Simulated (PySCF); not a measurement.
## Assignment exercise: C₄H₇F₃O₂Si

Atom-mapped SMILES (the numbers label the heavy atoms): `[CH2:1]=[CH:2][O:3][SiH2:4][O:5][CH2:6][C:7]([F:8])([F:9])[F:10]`. Hydrogens are named by the atom that carries them. Ha(C1) is cis to O3; Hb(C1) is trans to O3.

Method: geometry: GFN2-xTB, shielding tensors at PBE0/pcSseg-1 (GIAO), in PySCF 2.14.0 with density-fitted response routines (no relativistic terms, single conformer, no solvent model, one averaged value for each set of equivalent atoms).

Shifts are taken against calculated references (same method and geometry level): 13C (186.93 ppm) and 1H (31.72 ppm) vs TMS.

Q: Assign these signals to the numbered atoms. 13C{1H} NMR (computed): δ 155.2 (CH), 133.1 (C), 95.6 (CH2), 66.0 (CH2).

A: 
155.2 → C2, alkene carbon bearing oxygen: an sp2 carbon further deshielded by the attached heteroatom
133.1 → C7, CF3 carbon: 3 electronegative neighbours deshield it
95.6 → C1, β carbon of an enol-ether or enamine type C=C: the O or N lone pair pushes π density onto this β carbon and shields it
66.0 → C6, sp3 CH2 bonded to O: the inductive effect lowers its shielding

Q: Assign these signals to the numbered atoms. 1H NMR (400 MHz, computed): δ 6.58 (m, 1H), 5.15 (s, 2H), 4.43 (m, 2H), 4.38 (m, 1H), 4.20 (m, 1H).

A: 
```tsv
δ (ppm)	atoms	environment	reason
6.58	H(C2)	hydrogen on an alkene carbon bearing oxygen	attached to an sp2 carbon and in the plane of the double bond
5.15	H(Si4)	hydrogen on a silicon bonded to 2 O	–
4.43	H(C6)	hydrogen on an sp3 CH2 bonded to O	its carbon carries O, hence the downfield position
4.38	Hb(C1)	hydrogen on a β carbon of an enol-ether or enamine type C=C	lone-pair donation from O or N shields it, upfield of ordinary alkene protons
4.20	Ha(C1)	hydrogen on a β carbon of an enol-ether or enamine type C=C	–
```

H(C6) and Hb(C1) lie closer than the usual error of such a calculation, so a measured spectrum could show them in the other order.

Splittings by 19F in the carbon and heteronuclear signals aren't shown, as no couplings were computed. Shifts are as computed. Against solution values, carbons near 30 ppm lie about +3 ppm off and those near 130 ppm about +5 ppm. Of 1211 compounds with measured shifts, 218 miss one by over three times the rms of a fit or turn the order of signals round; such compounds aren't used in these exercises. No couplings were computed; multiplicities are counted from neighbouring protons, with m where these are inequivalent, close in shift, in a saturated or five-membered ring or joined by F or P, and br s for small geminal =CH2 splittings.

The PBE0/pcSseg-1 NMR shielding run behind this (17 atoms in its input) took 40 s of wall time on one thread (processor not recorded).
